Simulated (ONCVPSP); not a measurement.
**How hard is this actinium (Ac) ONCV potential?**

ONCVPSP 4.0.1 input, shortened (lines: element, Z, core and valence counts, functional; n l f; lmax; l rc ep ncon nbas qcut; lloc lpopt rc5 dvloc0; l nproj debl; icmod fcfact rcfact), PBE, scalar-relativistic:

```
  Ac 89.00   13    4        4      upf
    1    0    2.00
    2    0    2.00
    2    1    6.00
    3    0    2.00
    3    1    6.00
    3    2   10.00
    4    0    2.00
    4    1    6.00
    4    2   10.00
    4    3   14.00
    5    0    2.00
    5    1    6.00
    5    2   10.00
    6    0    2.00
    6    1    6.00
    6    2    1.00
    7    0    2.00
    3
    0    2.50    0.00    4    8    4.50
    1    3.40    0.00    3    8    5.10
    2    4.00    0.00    4    8    4.50
    3    4.25    0.03    4    7    2.40
    4    5    2.40    2.00
    0    2    4.00
    1    2    2.10
    2    2    1.10
    3    1    2.80
    0    0.00    0.00
```

In the f channel the program set the typed energies aside and used 0.001 Ha.

Question: For each optimised wave give the share of its norm inside rc, the residual kinetic energy above qcut (Ha) and the cutoffs (Ha) for errors of 10, 1, 0.1 and 0.01 mHa per electron.

Answer:

| wave | norm inside rc | residual KE | 10 mHa | 1 mHa | 0.1 mHa | 0.01 mHa |
| --- | --- | --- | --- | --- | --- | --- |
| 6s | 0.948 | 1.9e-05 | 5.6 | 7.6 | 9.1 | 14.5 |
| 7s | 0.073 | 2.1e-05 | 4.5 | 7.2 | 9.0 | 12.9 |
| 6p | 0.967 | 1.4e-09 | 3.0 | 3.9 | 6.5 | 8.7 |
| p projector 2 | 0.198 | 1.4e-08 | 3.4 | 4.5 | 8.7 | 10.2 |
| 6d | 0.684 | 9.0e-10 | 2.8 | 4.1 | 5.3 | 6.4 |
| d projector 2 | 0.364 | 5.9e-08 | 3.6 | 4.8 | 5.7 | 7.1 |
| f projector 1 | 0.908 | 1.1e-01 | 9.2 | 11.7 | 67.3 | not reached |

The occupied waves need 7.6 Ha and 9.1 Ha for 1 and 0.1 mHa. 1 of 4 tests not solved or not reliable.

The ONCVPSP run behind this needed 4.4 s of wall time on one thread (processor not recorded).
